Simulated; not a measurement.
Computed with an electronic-structure code on PBE0-D4/def2-TZVP structures; ΔE is electronic, products minus reactants. CCSD(T)/CBS is the MP2 limit (def2-TZVPP, def2-QZVPP) plus CCSD(T) − MP2 in def2-TZVPP, frozen cores. DFT in def2-TZVPP. B3LYP here is the variant with VWN-RPA as its local correlation; programs differ in this. Each species was taken in one conformer, which may not be the lowest.

`[SiH3]NBS` + `N=C[O][AlH2]` → `[AlH2][O]/C=N\[SiH3]` + `NBS`  (ligand exchange at the Si–N bond)

```json
{"level": "PBE-D4", "ΔE (kJ/mol)": "-6.6", "difference from CCSD(T)/CBS": "-6.0"}
{"level": "r2SCAN-D4", "ΔE (kJ/mol)": "-6.4", "difference from CCSD(T)/CBS": "-5.8"}
{"level": "PBE0-D4", "ΔE (kJ/mol)": "-5.3", "difference from CCSD(T)/CBS": "-4.7"}
{"level": "B3LYP-D4", "ΔE (kJ/mol)": "-6.1", "difference from CCSD(T)/CBS": "-5.5"}
{"level": "ωB97X-V", "ΔE (kJ/mol)": "-3.7", "difference from CCSD(T)/CBS": "-3.1"}
{"level": "ωB97M-V", "ΔE (kJ/mol)": "-4.1", "difference from CCSD(T)/CBS": "-3.5"}
{"level": "B2PLYP", "ΔE (kJ/mol)": "-4.4", "difference from CCSD(T)/CBS": "-3.8"}
{"level": "PBE", "ΔE (kJ/mol)": "-6.3", "difference from CCSD(T)/CBS": "-5.7"}
{"level": "r2SCAN", "ΔE (kJ/mol)": "-6.2", "difference from CCSD(T)/CBS": "-5.6"}
{"level": "PBE0", "ΔE (kJ/mol)": "-5.0", "difference from CCSD(T)/CBS": "-4.4"}
{"level": "B3LYP", "ΔE (kJ/mol)": "-5.7", "difference from CCSD(T)/CBS": "-5.1"}
{"level": "HF/def2-TZVPP", "ΔE (kJ/mol)": "-2.0", "difference from CCSD(T)/CBS": "-1.4"}
{"level": "MP2/def2-TZVPP", "ΔE (kJ/mol)": "-3.1", "difference from CCSD(T)/CBS": "-2.5"}
{"level": "SCS-MP2/def2-TZVPP", "ΔE (kJ/mol)": "-1.7", "difference from CCSD(T)/CBS": "-1.1"}
{"level": "CCSD/def2-TZVPP", "ΔE (kJ/mol)": "0.2", "difference from CCSD(T)/CBS": "0.8"}
{"level": "CCSD(T)/def2-TZVPP", "ΔE (kJ/mol)": "-0.2", "difference from CCSD(T)/CBS": "0.4"}
{"level": "HF/def2-QZVPP", "ΔE (kJ/mol)": "-1.6", "difference from CCSD(T)/CBS": "-1.0"}
{"level": "MP2/def2-QZVPP", "ΔE (kJ/mol)": "-3.2", "difference from CCSD(T)/CBS": "-2.6"}
{"level": "SCS-MP2/def2-QZVPP", "ΔE (kJ/mol)": "-1.7", "difference from CCSD(T)/CBS": "-1.1"}
{"level": "HF/CBS(def2)", "ΔE (kJ/mol)": "-1.6", "difference from CCSD(T)/CBS": "-1.0"}
{"level": "MP2/CBS(def2)", "ΔE (kJ/mol)": "-3.5", "difference from CCSD(T)/CBS": "-2.9"}
{"level": "CCSD/CBS(def2)", "ΔE (kJ/mol)": "-0.2", "difference from CCSD(T)/CBS": "0.4"}
{"level": "CCSD(T)/CBS", "ΔE (kJ/mol)": "-0.6", "difference from CCSD(T)/CBS": "0"}
```

Largest T1 diagnostic among the species: 0.015.

CCSD(T)/CBS has its own doubt, a few kJ/mol and more with outer-core shells, so smaller differences from it don't rank the levels.

Wall-clock times of runs on species here (7 to 11 atoms): PBE-D4/def2-TZVPP single point (4 runs), 2 to 4.9 s each on 2 to 4 threads; B3LYP-D4/def2-TZVPP single point (4 runs), 2.6 to 8.5 s each on 2 to 4 threads; B97M-V/def2-TZVPP single point (3 runs), 6 to 14 s each on 2 threads; wB97M-V/def2-TZVPP single point (4 runs), 7 to 20 s each on 2 to 4 threads; PBE0-D4/def2-TZVP relaxation (4 runs), 16 s to 1.9 min each on 2 to 4 threads; PBE0-D4/def2-TZVP vibrational analysis (3 runs), 53 s to 2.9 min each on 2 threads. They ran on Arm Neoverse N1 or Arm Neoverse V1 (where recorded). Some hosts were shared with other jobs. The program was a development build.
